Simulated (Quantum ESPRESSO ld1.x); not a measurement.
Bk5+, configuration [Rn] 5f6.

Method: Dirac Kohn-Sham, PBEsol, spin-unpolarised, spherical densities, point nucleus; open shells are shared between the two j in proportion to 2j + 1; computed with ld1.x of Quantum ESPRESSO 7.5.

Energy parts (hartree):
total: -32216.38
kinetic: 40856.36
electron-nucleus: -84254.66
Hartree: 11701.00
exchange-correlation: -519.08

Orbitals (lengths in bohr, moments of r in powers of bohr; <r^-3> diverges for s and p1/2; r(90%) holds 90 % of the orbital's charge):
| orbital | occ. | eigenvalue (hartree) | <r^-3> | r(90%) | <r^2> |
|---|---|---|---|---|---|
| 1s1/2 | 2 | -4852.1343 | - | 0.0234 | 0.0002240 |
| 2s1/2 | 2 | -926.7445 | - | 0.0826 | 0.003272 |
| 2p1/2 | 2 | -894.8353 | - | 0.0712 | 0.002229 |
| 2p3/2 | 4 | -711.0970 | 42890 | 0.0858 | 0.003389 |
| 3s1/2 | 2 | -239.6266 | - | 0.201 | 0.02123 |
| 3p1/2 | 2 | -225.1938 | - | 0.193 | 0.01898 |
| 3p3/2 | 4 | -182.2653 | 10890 | 0.220 | 0.02504 |
| 3d3/2 | 4 | -160.0375 | 1949 | 0.196 | 0.01865 |
| 3d5/2 | 6 | -151.6135 | 1451 | 0.203 | 0.02025 |
| 4s1/2 | 2 | -64.6587 | - | 0.420 | 0.09734 |
| 4p1/2 | 2 | -58.0725 | - | 0.422 | 0.09651 |
| 4p3/2 | 4 | -46.5762 | 2959 | 0.475 | 0.1229 |
| 4d3/2 | 4 | -36.2892 | 503.0 | 0.479 | 0.1205 |
| 4d5/2 | 6 | -34.2187 | 363.8 | 0.494 | 0.1286 |
| 4f5/2 | 6 | -20.6679 | 92.86 | 0.491 | 0.1185 |
| 4f7/2 | 8 | -20.1042 | 86.27 | 0.499 | 0.1223 |
| 5s1/2 | 2 | -16.5158 | - | 0.846 | 0.4032 |
| 5p1/2 | 2 | -13.8562 | - | 0.882 | 0.4325 |
| 5p3/2 | 4 | -10.9422 | 747.6 | 0.994 | 0.5494 |
| 5d3/2 | 4 | -7.0684 | 108.6 | 1.11 | 0.6686 |
| 5d5/2 | 6 | -6.6299 | 77.32 | 1.15 | 0.7157 |
| 6s1/2 | 2 | -4.1587 | - | 1.80 | 1.818 |
| 6p1/2 | 2 | -3.3221 | - | 1.98 | 2.169 |
| 6p3/2 | 4 | -2.7702 | 138.6 | 2.25 | 2.805 |
| 5f5/2 | 2.57143 | -2.3972 | 11.37 | 1.64 | 1.334 |
| 5f7/2 | 3.42857 | -2.3311 | 10.38 | 1.68 | 1.390 |

The highest occupied level is 5f7/2 at -63.433 eV. The density falls to 0.001 e/bohr^3 at r = 3.14 bohr. Summed over all electrons, <r^2> = 42.45 bohr^2, which gives a Langevin (diamagnetic) susceptibility term of -33.6 x 10^-6 cm^3/mol. For comparison, the ionisation energy in NIST's Atomic Spectra Database is 70 eV (theoretical). In exact Kohn-Sham theory the highest level is minus the ionisation energy, but local and semilocal functionals leave it too shallow, through self-interaction and a potential that decays too fast; potentials with the right tail come closer.

Beside tabulated values, note that spin-unpolarised runs miss the spin-polarisation part of the exchange energy of open shells.

The run behind this took 2.1 s of wall time on one thread (processor not recorded).
